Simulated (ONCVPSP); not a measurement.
polonium (Po) ONCV: all-electron and pseudo phase curves

- Element: polonium (Po)
- Generator: ONCVPSP 4.0.1
- Type: optimised norm-conserving Vanderbilt (ONCV)
- Functional: PBEsol
- Relativity: scalar-relativistic
- Frozen core: [Xe]
- Valence charge: 30
- Reference configuration: 4f14 5d10 6s2 6p4
- Partial waves: 6s: rc 1.90 bohr, ncon 4, nbas 8, qcut 3.1 1/bohr, 2 projectors, debl 3.7 Ha; 6p: rc 2.45 bohr, ncon 4, nbas 9, qcut 3.1 1/bohr, 2 projectors, debl 2.6 Ha; 5d: rc 1.50 bohr, ncon 5, nbas 10, qcut 10.5 1/bohr, 1 projector; 4f: rc 0.40 bohr, ncon 4, nbas 8, qcut 27.9 1/bohr, 2 projectors, debl 3.2 Ha
- Local potential: polynomial inside 0.40 bohr (lpopt 5, dvloc0 3 Ha)
- Core correction: polynomial model core, fcfact 0.15

In the f channel the program set the typed energies aside and used -6.364, 0.250 Ha.

The phase is arctan(r·R′/R) of the radial function R(r), unwrapped; energies in Ha, scanned from -8 to 5 Ha. A pole is an energy at which the radial function vanishes at the test radius. The pseudo phase is shifted by a multiple of π to meet the all-electron one at the reference energy, and phase errors are pseudo minus all-electron; the curves can meet again beyond the range given. Levels narrower than the energy grid can be missing from the lists of poles. Where the grid stepped over a known ghost or core level, its pole and its step of π were put in at the level’s energy. n/a: not evaluated, since a narrow level or a reset projector energy made the automatic matching unsafe.

For each channel, where are the poles, and over which energies does the pseudopotential scatter like the atom?

| channel | radius (bohr) | reference energy (Ha) | poles, all-electron | poles, pseudo | unbroken range about the reference energy with phases within 0.05 rad | phase error 1 Ha above the reference energy (rad) |
| --- | --- | --- | --- | --- | --- | --- |
| s | 1.93 | -0.62 | -6.29, 1.59 | 1.57 | n/a | n/a |
| p | 2.49 | -0.21 | 0.95 | -7.16, 0.95, 4.87 | n/a | n/a |
| d | 1.53 | -1.22 | -0.03 | -0.04 | below 3.0 | -0.001 |
| f | 0.41 | -6.36 | none | none | the whole range | -0.000 |

Note: ghosts flagged at negative energy: s at -2414.5 eV, s at -581.9 eV, p at -1613.6 eV, p at -194.8 eV, d at -365.4 eV; GHOST(+) flagged for s at 103.7 eV. A true bound ghost makes a file unfit for plane-wave use.

Phases in the p channel:

```tsv
E (Ha)	all-electron	pseudo
-7.96	1.455	1.455
-7.60	1.452	1.451
-7.24	1.448	1.446
-6.88	1.444	-1.697
-6.52	1.440	-1.701
-6.16	1.435	-1.706
-5.80	1.430	-1.711
-5.44	1.424	-1.717
-5.08	1.417	-1.724
-4.72	1.409	-1.731
-4.36	1.399	-1.740
-4.00	1.375	-1.750
-3.64	-1.756	-1.762
-3.28	-1.774	-1.777
-2.92	-1.793	-1.796
-2.56	-1.817	-1.820
-2.20	-1.851	-1.853
-1.84	-1.899	-1.901
-1.48	-1.977	-1.980
-1.12	-2.130	-2.132
-0.76	-2.527	-2.529
-0.40	-3.588	-3.588
-0.04	-4.295	-4.295
0.32	-4.536	-4.536
0.68	-4.652	-4.653
1.04	-4.729	-4.730
1.40	-4.795	-4.796
1.76	-4.867	-4.868
2.12	-4.970	-4.970
2.48	-5.175	-5.175
2.84	-5.834	-5.851
3.20	-7.066	-7.111
3.56	-7.484	-7.518
3.92	-7.631	-7.666
4.28	-7.706	-7.748
4.64	-7.754	-7.812
5.00	-7.787	-7.884
```

The phases are scanned on a grid, which can step over a narrow ghost, so a range of agreement may be shorter than given.

Time and hardware: the ONCVPSP run behind this took 5.4 s of wall time on one thread (processor not recorded).
